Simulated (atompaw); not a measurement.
## Logarithmic derivatives: praseodymium (Pr), PAW (atompaw)

* Element: praseodymium
* Generator: atompaw 4.2.0.5
* Type: PAW
* Functional: PBE
* Relativity: scalar-relativistic
* Frozen core: [Kr] 4d10
* Valence charge: 13
* Reference configuration: 4f3 5s2 5p6 5d0 6s1 6p1
* Partial waves: 5s (bound): rc 2.60 bohr; 6s (bound): rc 3.00 bohr; 5p (bound): rc 1.90 bohr; 6p (bound): rc 3.00 bohr; 5d (bound, empty): rc 3.00 bohr; 5d channel at 0.3 Ry: rc 3.00 bohr; 4f (bound): rc 1.55 bohr; 4f channel at 1.35 Ry: rc 1.55 bohr
* Local potential: troulliermartins scheme with l = 4 at 0 Ry, radius 2.60 bohr
* Core correction: smooth core density matched at 1.55 bohr
* Augmentation charge: sinc compensation charge, radius 2.50 bohr; PAW radius 3.00 bohr; waves and projectors: custom polynom2 7 10 vanderbiltortho

The phase is arctan(r·u′/u) with u = r·R(r), unwrapped; energies in Ry, scanned from -5 to 5 Ry. A pole is an energy at which the radial function vanishes at the test radius. The pseudo phase is shifted by a multiple of π to meet the all-electron one at the reference energy, and phase errors are pseudo minus all-electron; the curves can meet again beyond the range given. Levels narrower than the energy grid can be missing from the lists of poles.

```json
{"channel": "s", "radius (bohr)": "3.02", "reference energy (Ry)": "-0.30", "poles, all-electron": "-2.88, 2.68", "poles, pseudo": "-2.88, 1.57, 4.08", "unbroken range about the reference energy with phases within 0.05 rad": "below 0.2", "phase error 1 Ry above the reference energy (rad)": "-0.084"}
{"channel": "p", "radius (bohr)": "3.02", "reference energy (Ry)": "-0.13", "poles, all-electron": "-1.45, 3.90", "poles, pseudo": "-1.45, 2.03", "unbroken range about the reference energy with phases within 0.05 rad": "below 0.6", "phase error 1 Ry above the reference energy (rad)": "-0.284"}
{"channel": "d", "radius (bohr)": "3.02", "reference energy (Ry)": "-0.21", "poles, all-electron": "0.63", "poles, pseudo": "0.63", "unbroken range about the reference energy with phases within 0.05 rad": "the whole range", "phase error 1 Ry above the reference energy (rad)": "+0.000"}
{"channel": "f", "radius (bohr)": "3.02", "reference energy (Ry)": "-0.17", "poles, all-electron": "-0.11, 3.25", "poles, pseudo": "-0.11, 3.29", "unbroken range about the reference energy with phases within 0.05 rad": "below 4.8", "phase error 1 Ry above the reference energy (rad)": "+0.000"}
```

Phases in the f channel:

```
E (Ry)  all-electron  pseudo
 -5.00         1.429   1.429
 -4.52         1.422   1.422
 -4.04         1.415   1.415
 -3.56         1.405   1.405
 -3.08         1.395   1.395
 -2.60         1.381   1.381
 -2.12         1.364   1.364
 -1.64         1.341   1.341
 -1.16         1.307   1.307
 -0.68         1.241   1.241
 -0.20        -0.538  -0.538
  0.28        -1.899  -1.899
  0.76        -2.118  -2.118
  1.24        -2.747  -2.747
  1.72        -4.017  -4.016
  2.20        -4.457  -4.456
  2.68        -4.614  -4.611
  3.16        -4.700  -4.695
  3.64        -4.764  -4.756
  4.12        -4.828  -4.813
  4.60        -4.912  -4.878
```

Cost: the atompaw run behind this took 15 s of wall time on one thread (processor not recorded).
